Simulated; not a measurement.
Values are calculated unless marked as measured or tabulated.
Q: The mean radii <r> (bohr) of the occupied orbitals of an atom or ion are listed with their occupations. Level of theory: scalar-relativistic Kohn-Sham, PBEsol, spin-polarised, spherical densities, finite nucleus; Fermi nuclear charge, rms radius of each element as measured or else 0.836 A^(1/3) + 0.57 fm (a radial shooting solver on a logarithmic mesh with Libxc functionals).

| orbital | occ. | <r> |
|---|---|---|
| 1s up | 1 | 0.01554 |
| 1s down | 1 | 0.01554 |
| 2s up | 1 | 0.06541 |
| 2s down | 1 | 0.06541 |
| 2p up | 3 | 0.05968 |
| 2p down | 3 | 0.05968 |
| 3s up | 1 | 0.1688 |
| 3s down | 1 | 0.1688 |
| 3p up | 3 | 0.1711 |
| 3p down | 3 | 0.1711 |
| 3d up | 5 | 0.1551 |
| 3d down | 5 | 0.1551 |
| 4s up | 1 | 0.3700 |
| 4s down | 1 | 0.3700 |
| 4p up | 3 | 0.3952 |
| 4p down | 3 | 0.3951 |
| 4d up | 5 | 0.4137 |
| 4d down | 5 | 0.4135 |
| 4f up | 7 | 0.4268 |
| 4f down | 7 | 0.4258 |
| 5s up | 1 | 0.7960 |
| 5s down | 1 | 0.7930 |
| 5p up | 3 | 0.8893 |
| 5p down | 3 | 0.8866 |
| 5d up | 5 | 1.046 |
| 5d down | 1 | 1.047 |

Name the element and its charge. Open shells, if any, are filled with parallel spins first.

A: Z = 84, polonium, charge +10: Po10+ in [Xe] 4f14 5d6. The 1s radius gives Z: for a bare nucleus <r> = (2 gamma + 1)/(2Z) with gamma = sqrt(1 - (Z/c)^2), 0.01536 bohr for Z = 84, and screening makes it slightly larger (0.01554 here). The occupations add up to 74, and the charge is Z minus that.

The run behind this took 0.29 s of wall time on one thread (processor not recorded).
